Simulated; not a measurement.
Results of a calculation; reference values are marked as such.
All-electron atom: neutral meitnerium in [Hg] 5f14 6p5.75 6d7 7s2 7p0.25 (fractional occupations, a model configuration).

Level of theory: scalar-relativistic Kohn-Sham, PBE, spin-polarised, spherical densities, finite nucleus; open shells are filled with parallel spins first (spin-orbit coupling, left out, can overturn this in heavy ions); Fermi nuclear charge, rms radius 6.02 fm (estimated from 0.836 A^(1/3) + 0.57 fm) (a radial shooting solver on a logarithmic mesh with Libxc functionals).

Energy parts (eV):
part                       energy
total                 -1186115.00
kinetic                1534106.48
electron-nucleus      -3128963.56
Hartree                 426365.04
exchange-correlation    -17622.96

Orbitals (lengths in bohr, moments of r in powers of bohr):
orbital,occ.,eigenvalue (eV),<1/r>
1s up,1,-178471.9,174.5
1s down,1,-178471.9,174.5
2s up,1,-35844.76,41.22
2s down,1,-35844.66,41.22
2p up,3,-27456.00,30.22
2p down,3,-27455.91,30.22
3s up,1,-9528.950,14.79
3s down,1,-9528.908,14.79
3p up,3,-7281.065,11.81
3p down,3,-7281.021,11.81
3d up,5,-5833.768,10.68
3d down,5,-5833.696,10.68
4s up,1,-2674.709,6.478
4s down,1,-2674.620,6.478
4p up,3,-1946.391,5.346
4p down,3,-1946.311,5.346
4d up,5,-1395.193,4.793
4d down,5,-1395.098,4.793
4f up,7,-871.6369,4.439
4f down,7,-871.5466,4.440
5s up,1,-670.6373,3.054
5s down,1,-670.4272,3.053
5p up,3,-430.5485,2.522
5p down,3,-430.3676,2.522
5d up,5,-232.8814,2.145
5d down,5,-232.6960,2.145
5f up,7,-51.7006,1.678
5f down,7,-51.2934,1.684
6s up,1,-113.8324,1.356
6s down,1,-112.9599,1.362
6p up,3,-52.5951,1.039
6p down,2.75,-51.0685,1.045
6d up,5,-7.6021,0.6705
6d down,2,-5.8309,0.6602
7s up,1,-9.2856,0.4840
7s down,1,-7.9600,0.4691
7p up,0.25,-1.5993,0.2731

The highest occupied level is 7p up at -1.599 eV. The spin density at the nucleus is -6.9 e/bohr^3 (1s -2.5, 2s -5.7, 3s 3.4, 4s 4.5, 5s 1.6, 6s -108.7, 7s 100.3). Summed over all electrons, <r^2> = 85.91 bohr^2, which gives a Langevin (diamagnetic) susceptibility term of -68 x 10^-6 cm^3/mol. The electron density at the nucleus is 3.075e+07 e/bohr^3 (large components only). The density falls to 0.001 e/bohr^3 at r = 4.58 bohr. Spin moment in Bohr magnetons: 3.5.

The run behind this took 0.39 s of wall time on one thread of Arm Neoverse V2. The host was shared with other jobs, which can slow a run.
